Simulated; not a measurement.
Al(NMe3)2H3 (C₆H₂₁AlN₂). Charge 0, multiplicity 3. Geometry PBE-D4/def2-SVP, that of the neutral singlet; atoms count from 1.

```
atom   x (Å)   y (Å)   z (Å)
 Al1   0.000   0.000   0.000
  N2  -1.987  -0.005   0.999
  C3  -2.187   1.311   1.623
  C4  -3.012  -0.260  -0.024
  C5  -1.984  -1.070   2.013
  H6  -3.170   1.372   2.147
  H7  -2.140   2.095   0.843
  H8  -1.373   1.497   2.350
  H9  -2.956   0.528  -0.800
 H10  -2.809  -1.236  -0.507
 H11  -4.037  -0.273   0.415
 H12  -1.781  -2.041   1.522
 H13  -1.175  -0.876   2.743
 H14  -2.959  -1.127   2.552
 N15   1.987   0.005  -0.999
 C16   2.617   1.311  -0.754
 C17   2.791  -1.081  -0.420
 C18   1.775  -0.211  -2.438
 H19   3.621   1.378  -1.234
 H20   2.723   1.465   0.337
 H21   1.966   2.111  -1.155
 H22   2.891  -0.919   0.671
 H23   2.272  -2.045  -0.581
 H24   3.806  -1.128  -0.879
 H25   1.254  -1.176  -2.589
 H26   1.130   0.596  -2.837
 H27   2.739  -0.222  -2.998
 H28   0.724   0.276   1.441
 H29  -0.473   1.260  -0.933
 H30  -0.252  -1.535  -0.509
```

At PBE0-D4/def2-TZVP a singlet of charge 0 lies 6.92 eV below the triplet at the same geometry.

Question: Estimate the Mulliken populations of the heavy atoms from the PBE0/def2-TZVP orbitals of the program.

Answer: 
```tsv
atom	charge (e)	spin (α − β)
Al1	0.01	0.05
N2	-0.05	0.11
C3	-0.34	0.02
C4	-0.34	0.02
C5	-0.34	0.02
N15	0.04	0.54
C16	0.14	-0.44
C17	0.14	-0.44
C18	0.14	-0.44
```
Mulliken values and Mayer orders depend strongly on the basis.

Question: Where does the spin sit?

Answer: Summed by element: Al 0.05, N 0.65, C -1.27, H 2.57, of 2 unpaired in all. Largest on single atoms: N15 0.54, C18 -0.44, C17 -0.44.

Question: And the Mayer bond orders between bonded heavy atoms (over 0.3)?

Answer: Al1–N2 0.45 (2.22 Å); Al1–N15 0.41 (2.22 Å); N2–C3 0.94 (1.47 Å); N2–C4 0.94 (1.47 Å); N2–C5 0.94 (1.47 Å); N15–C16 0.93 (1.47 Å); N15–C17 0.93 (1.47 Å); N15–C18 0.93 (1.47 Å). Values over 0.3 also appear between atoms too far apart for a bond (C16–C17 0.33 at 2.42 Å; C16–C18 0.33 at 2.42 Å; C17–C18 0.33 at 2.42 Å); they arise where an orbital or an unpaired electron spreads over both atoms.
